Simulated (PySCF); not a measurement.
Choosing a molecule for a target property.

Species are written as SMILES; each is one conformer at its optimised geometry, gas phase (atoms past krypton carry core potentials, spin–orbit coupling is left out); the electronic structure was computed with PySCF and density fitting.

Dipoles, sizes and rotational constants follow the conformer. The torsions of the flexible species, by atom-mapped SMILES:
- `[CH3:1][CH2:2][NH:3][c:4]1[cH:5][cH:6][cH:7][cH:8][n:9]1`: C1–C2–N3–C4 -78°, C2–N3–C4–C5 173°
- `[OH:1][B:2]([OH:3])[SiH3:4]`: H–O1–B2–O3 0°, H–O3–B2–O1 0°
- `[CH3:1][O:2][SiH:3]([CH3:4])[O:5][CH3:6]`: C1–O2–Si3–C4 -179°, O2–Si3–O5–C6 64°
- `[CH3:1][CH2:2]/[CH:3]=[CH:4]\[Cl:5]`: C1–C2–C3–C4 115°
- `[CH3:1][CH:2]([CH3:3])[O:4][SiH2:5][OH:6]`: C1–C2–O4–Si5 -152°, C2–O4–Si5–O6 142°, H–O6–Si5–O4 -52°

The conformers of `ClC[C@H]1BCCCC1` aren't listed.

Problem. Wanted: smallest rotational constant above 2 GHz (PBE0-D3(BJ)/def2-SVP) and lowest triplet excitation (Tamm–Dancoff) above 5 eV (TDA PBE0/def2-SVPD), at PBE0-D3(BJ)/def2-SVP geometries. Which candidate meets both?
A. `[PH3]->[Zr](<-[PH3])([Cl])([Cl])([Cl])[Cl]`
B. `Cc1ccc2ccsc2c1`
C. `[SiH3]B(O)O`
D. `CCNc1ccccn1`
E. `[F][Mo]([F])([F])([F])=[Se]`

Solution. C. Computed values:
```csv
species,smallest rotational constant,lowest triplet excitation (Tamm–Dancoff)
[PH3]->[Zr](<-[PH3])([Cl])([Cl])([Cl])[Cl],0.508 GHz,4.16 eV
Cc1ccc2ccsc2c1,0.665 GHz,3.33 eV
CCNc1ccccn1,0.913 GHz,3.55 eV
[F][Mo]([F])([F])([F])=[Se],1.130 GHz,2.35 eV
[SiH3]B(O)O,2.749 GHz,5.63 eV
```

Problem. Wanted: HOMO energy above -7.6 eV (PBE0/def2-SVPD) and HOMO–LUMO gap below 5.6 eV (PBE0/def2-SVPD), at PBE0-D3(BJ)/def2-SVP geometries. Which candidate meets both?
A. `CO[SiH](C)OC`
B. `CC/C=C\Cl`
C. `[PH3]->[Zr](<-[PH3])([Cl])([Cl])([Cl])[Cl]`
D. `CCNc1ccccn1`
E. `OB(O)[SiH3]`
F. `[F][Mo]([F])([F])([F])=[Se]`

Solution. D. Computed values:
| species | HOMO energy | HOMO–LUMO gap |
| --- | --- | --- |
| [F][Mo]([F])([F])([F])=[Se] | -9.18 eV | 4.62 eV |
| OB(O)[SiH3] | -8.42 eV | 7.98 eV |
| [PH3]->[Zr](<-[PH3])([Cl])([Cl])([Cl])[Cl] | -8.21 eV | 5.69 eV |
| CO[SiH](C)OC | -8.06 eV | 8.66 eV |
| CC/C=C\Cl | -7.22 eV | 7.15 eV |
| CCNc1ccccn1 | -5.94 eV | 5.46 eV |

Problem. Wanted: dipole moment between 1 D and 2 D (PBE0/def2-SVPD) and electronic spatial extent ⟨r²⟩ about the centre of nuclear charge below 1200 bohr² (PBE0/def2-SVPD), at PBE0-D3(BJ)/def2-SVP geometries. Which candidate meets both?
A. `CCNc1ccccn1`
B. `[SiH](OC)(OC)C`
C. `CC/C=C\Cl`
D. `CC(C)O[SiH2]O`
E. `OB(O)[SiH3]`

Solution. C. Computed values:
```
       species  dipole moment  electronic spatial extent ⟨r²⟩ about the centre of nuclear charge
[SiH](OC)(OC)C         0.77 D                                                          837 bohr²
     CC/C=C\Cl         1.68 D                                                          702 bohr²
   CCNc1ccccn1         1.87 D                                                         1324 bohr²
 CC(C)O[SiH2]O         2.16 D                                                          977 bohr²
   OB(O)[SiH3]         3.30 D                                                          457 bohr²
```

Problem. Wanted: lowest singlet excitation between 4.6 eV and 6 eV (TDDFT PBE0/def2-SVPD) and static isotropic polarisability below 110 au (PBE0/def2-SVPD), at PBE0-D3(BJ)/def2-SVP geometries. Which candidate meets both?
A. `CO[SiH](C)OC`
B. `CC/C=C\Cl`
C. `Cc1ccc2ccsc2c1`
D. `CCNc1ccccn1`
E. `ClC[C@H]1BCCCC1`
F. `OB(O)[SiH3]`
G. `[PH3]->[Zr](<-[PH3])([Cl])([Cl])([Cl])[Cl]`

Solution. E. Computed values:
```
                                   species  lowest singlet excitation  static isotropic polarisability
[PH3]->[Zr](<-[PH3])([Cl])([Cl])([Cl])[Cl]                    4.41 eV                         161.0 au
                               CCNc1ccccn1                    4.52 eV                         100.2 au
                            Cc1ccc2ccsc2c1                    4.68 eV                         124.5 au
                           ClC[C@H]1BCCCC1                    5.39 eV                          97.4 au
                                 CC/C=C\Cl                    6.52 eV                          65.2 au
                               OB(O)[SiH3]                    6.99 eV                          54.1 au
                              CO[SiH](C)OC                    7.50 eV                          70.6 au
```

Wall-clock times: TDDFT PBE0/def2-SVPD (9 runs, 6 to 20 atoms), 27 s to 15 min each; PBE0-D3(BJ)/def2-SVP geometry optimisation (5 runs, 6 to 19 atoms), 11 s to 9.8 min each. They ran on one thread of Arm Neoverse N1 or Intel Xeon at 2.5 GHz (where recorded). Each time covers all that its run computed. Some hosts were shared, so the times are rough.
